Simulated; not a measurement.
Geometry (Å), basis def2-TZVP:
```xyz
2

Pt     0.00000     0.00000    -0.11971
C      0.00000     0.00000     1.55617
```

Output of a run of the program:

```
Functional definition: r2SCAN
integrals: 0.02 GiB planned
576 factors; their error is unknown
mean field: 0.16 GiB planned
mean field evaluation 1: about -4278.1806 eV, gradient 4.6e1 eV
mean field evaluation 2: about -4237.5274 eV, gradient 1.3e2 eV
mean field evaluation 4: about -4282.3021 eV, gradient 8.7e0 eV
mean field evaluation 8: about -4282.4628 eV, gradient 8.4e-3 eV
mean field evaluation 16: about -4282.4564 eV, gradient 5.5e-5 eV
mean field -4282.45642714 eV, -157.3773709443 hartree, gradient 5.2e-6 eV, S^2 0.000000; 0 other end points of the search recorded, 0 dependent functions left out
the calculation of the forces begins
reference -4282.45643648 eV, -157.3773712873 hartree; 12, 12 occupied and 59, 59 virtual orbitals, 576 factors
relax step   1: F+E_penalty+E_count = -4282.45642714 eV  Δ(F+E_penalty+E_count) = +0.000e0 eV  max|allowed force component| = 1.628e-1 eV/Å  Δτ_max = 0.0000 Å  (29 SCF iters, accepted)
these checks for a lower state are left out or cut short: starts, cluster_reference, orbital_swaps, neighbouring_geometries, increment
integrals: 0.02 GiB planned
576 factors; their error is unknown
mean field: 0.16 GiB planned
mean field -4282.45667888 eV, -157.3773801953 hartree, gradient 1.5e-5 eV, S^2 0.000000; 0 other end points of the search recorded, 0 dependent functions left out
the calculation of the forces begins
reference -4282.45668821 eV, -157.3773805383 hartree; 12, 12 occupied and 59, 59 virtual orbitals, 576 factors
relax step   2: F+E_penalty+E_count = -4282.45667888 eV  Δ(F+E_penalty+E_count) = -2.517e-4 eV  max|allowed force component| = 4.464e-2 eV/Å  Δτ_max = 0.0012 Å  (33 SCF iters, accepted)
these checks for a lower state are left out or cut short: starts, cluster_reference, orbital_swaps, neighbouring_geometries, increment
integrals: 0.02 GiB planned
576 factors; their error is unknown
mean field: 0.16 GiB planned
mean field evaluation 32: about -4282.4567 eV, gradient 1.5e-5 eV
mean field -4282.45669914 eV, -157.3773809401 hartree, gradient 1.5e-5 eV, S^2 0.000000; 0 other end points of the search recorded, 0 dependent functions left out
the calculation of the forces begins
reference -4282.45670848 eV, -157.3773812831 hartree; 12, 12 occupied and 59, 59 virtual orbitals, 576 factors
relax step   3: F+E_penalty+E_count = -4282.45669914 eV  Δ(F+E_penalty+E_count) = -2.027e-5 eV  max|allowed force component| = 2.175e-4 eV/Å  Δτ_max = 0.0005 Å  (33 SCF iters, accepted)
integrals: 0.02 GiB planned
576 factors; their error is unknown
mean field: 0.16 GiB planned
mean field -4282.45669914 eV, -157.3773809401 hartree, gradient 1.5e-5 eV, S^2 0.000000; 1 other end points of the search recorded, 0 dependent functions left out
the calculation of the forces begins
reference -4282.45670848 eV, -157.3773812831 hartree; 12, 12 occupied and 59, 59 virtual orbitals, 576 factors
Total energy: -4282.45670848 eV, -157.3773812831 hartree
Atom 0 at    -0.000000     0.000000    -0.118037 Å, force     0.000000    -0.000000    -0.000217 eV/Å
Atom 1 at     0.000000    -0.000000     1.554501 Å, force    -0.000000     0.000000     0.000217 eV/Å
Dipole moment:    -0.000000    -0.000000    -0.240766 e Å
```

**Question.** Write an input that produces this run.

**Answer.** One answer among several that fit: 
Input:
```yaml
crystal:
  periodic: [false, false, false]
  atoms:
    - {symbol: Pt, position_ang: [-0.00000000, -0.00000000, -0.11970532]}
    - {symbol: C, position_ang: [0.00000000, 0.00000000, 1.55616920]}
basis:
  gaussian:
    orbitals: def2-TZVP
hamiltonian:
  xc: {name: r2SCAN}
relax: {f_tol: 0.003, max_steps: 100}
```
